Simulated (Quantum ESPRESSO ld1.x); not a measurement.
ld1.x (Quantum ESPRESSO 7.5) input

```
 &input
    atom='Pb',
    iswitch=1,
    rel=2,
    dft='PBE',
    config='[Hg] 6p1',
    cau_fact=205.554,
    rel_dist='average',
    verbosity='high',
    lsmall=.true.,
    prefix='ld1',
    max_out_wfc=37,
    file_charge='ld1.rho',
 /
```

Command: `OMP_NUM_THREADS=1 ld1.x < ld1.in > ld1.out`

Output (excerpt):

```
     Program LD1 v.7.5 starts

     --------------------------- All-electron run ----------------------------

     dirac relativistic calculation

     atomic number is 82.00
     dft =PBE   lsd =0 sic =0 latt =0  beta=0.20 tr2=1.0E-14
     Exchange-correlation= PBE
                           (   1   4   3   4   0   0   0)
     mesh =2127 r(mesh) =  99.61181 a.u. xmin = -8.00 dx = 0.00800
     1 Ry =  13.60569312 eV, c = 205.55400000

     n l j   nl                  e(Ry)          e(Ha)          e(eV)
     Spin orbit split results
     1 0 0.5 1S 1( 2.00)   -6065.948778340   -3032.974389170 -82531.4375779
     2 0 0.5 2S 1( 2.00)   -1047.502353775    -523.751176887 -14251.9955711
     2 1 0.5 2P 1( 2.00)   -1007.652672894    -503.826336447 -13709.8130420
     2 1 1.5 2P 1( 4.00)    -945.915494173    -472.957747087 -12869.8359340
     3 0 0.5 3S 1( 2.00)    -250.924423289    -125.462211644  -3414.0007003
     3 1 0.5 3P 1( 2.00)    -232.357229046    -116.178614523  -3161.3811533
     3 1 1.5 3P 1( 4.00)    -218.710577260    -109.355288630  -2975.7089969
     4 0 0.5 4S 1( 2.00)     -56.473621010     -28.236810505   -768.3627570
     4 1 0.5 4P 1( 2.00)     -48.365840470     -24.182920235   -658.0507831
     4 1 1.5 4P 1( 4.00)     -45.059213544     -22.529606772   -613.0618318
     3 2 1.5 3D 1( 4.00)    -185.749111755     -92.874555878  -2527.2454124
     3 2 2.5 3D 1( 6.00)    -182.392186403     -91.196093201  -2481.5721162
     5 0 0.5 5S 1( 2.00)      -9.788178180      -4.894089090   -133.1749485
     5 1 0.5 5P 1( 2.00)      -7.053533381      -3.526766691    -95.9682106
     5 1 1.5 5P 1( 4.00)      -6.439915839      -3.219957919    -87.6195186
     4 2 1.5 4D 1( 4.00)     -30.822535332     -15.411267666   -419.3619570
     4 2 2.5 4D 1( 6.00)     -30.105161093     -15.052580547   -409.6015833
     6 0 0.5 6S 1( 2.00)      -1.275232634      -0.637616317    -17.3504239
     5 2 1.5 5D 1( 4.00)      -2.302541639      -1.151270819    -31.3276749
     5 2 2.5 5D 1( 6.00)      -2.216828579      -1.108414289    -30.1614893
     4 3 2.5 4F 1( 6.00)     -11.197846962      -5.598923481   -152.3544694
     4 3 3.5 4F 1( 8.00)     -11.027047604      -5.513523802   -150.0306257
     6 1 0.5 6P 1( 0.33)      -0.763230292      -0.381615146    -10.3842771
     6 1 1.5 6P 1( 0.67)      -0.712311761      -0.356155880     -9.6914952
     Averaged results
     1 0     1S 1( 2.00)   -6065.948778340   -3032.974389170 -82531.4375779
     2 0     2S 1( 2.00)   -1047.502353775    -523.751176887 -14251.9955711
     2 1     2P 1( 6.00)    -966.494553747    -483.247276874 -13149.8283033
     3 0     3S 1( 2.00)    -250.924423289    -125.462211644  -3414.0007003
     3 1     3P 1( 6.00)    -223.259461189    -111.629730594  -3037.5997157
     4 0     4S 1( 2.00)     -56.473621010     -28.236810505   -768.3627570
     4 1     4P 1( 6.00)     -46.161422519     -23.080711260   -628.0581489
     3 2     3D 1(10.00)    -183.734956544     -91.867478272  -2499.8414347
     5 0     5S 1( 2.00)      -9.788178180      -4.894089090   -133.1749485
     5 1     5P 1( 6.00)      -6.644455019      -3.322227510    -90.4024160
     4 2     4D 1(10.00)     -30.392110789     -15.196055394   -413.5057328
     6 0     6S 1( 2.00)      -1.275232634      -0.637616317    -17.3504239
     5 2     5D 1(10.00)      -2.251113803      -1.125556901    -30.6279636
     4 3     4F 1(14.00)     -11.100247329      -5.550123664   -151.0265587
     6 1     6P 1( 1.00)      -0.729284605      -0.364642302     -9.9224225

     final scf error:  4.3E-15 reached in  39 iterations

     Etot =  -40164.417701 Ry,  -20082.208850 Ha, -546464.741703 eV

     Ekin =   42559.917085 Ry,   21279.958542 Ha,  579057.171195 eV
     Encl =  -97734.891440 Ry,  -48867.445720 Ha,-1329750.940346 eV
     Eh   =   15756.912965 Ry,    7878.456482 Ha,  214383.722365 eV
     Exc  =    -746.356310 Ry,    -373.178155 Ha,  -10154.694917 eV
```

Run on one thread of a shared host, so times are rough (Intel(R) Xeon(R) Processor @ 2.60GHz): 0.93 s of CPU time, 1 s wall, 39 iterations on 2127 mesh points.
